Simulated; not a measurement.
Question: Ionisation of the bohrium ion Bh15+, [Rn] 5f6, to [Rn] 5f5 as the strength of local exchange is varied. Method: scalar-relativistic Kohn-Sham, Slater X-alpha exchange (alpha = 2/3 is LDA exchange), no correlation, spin-polarised, spherical densities, finite nucleus; open shells are filled with parallel spins first (spin-orbit coupling, left out, can overturn this in heavy ions); Fermi nuclear charge, rms radius 5.97 fm (estimated from 0.836 A^(1/3) + 0.57 fm); computed with a radial shooting solver on a logarithmic mesh with Libxc functionals.

alpha  E(Bh15+) (hartree)  exchange (hartree)  IE (eV)  -e of the level emptied (eV)  <r> of it (bohr)
0.605         -41319.9081           -526.8365   340.95                   326.72 (5f)            0.7211
0.647         -41356.9257           -563.8794   343.74                   329.49 (5f)            0.7189
0.667         -41374.5640           -581.5402   345.08                   330.82 (5f)            0.7179
0.898         -41578.7953           -786.5244   360.69                   346.32 (5f)            0.7062
0.932         -41608.9344           -816.8509   363.02                   348.63 (5f)            0.7045
x             -41484.0783           -691.3459   353.41                   339.09 (5f)            0.7115

Which alpha was used in the last row?

Answer: alpha = 0.791. NIST Atomic Spectra Database: 337 +/- 3 eV (theoretical). The central value is not met in this range of alpha. Open shells are spherical and high-spin; term and fine-structure splittings are not resolved. Spin-orbit splitting is averaged out at the scalar-relativistic level.

Cost: 12 timed runs behind this took 0.23 to 0.24 s of wall time each (median 0.24 s), on one thread (processor not recorded).
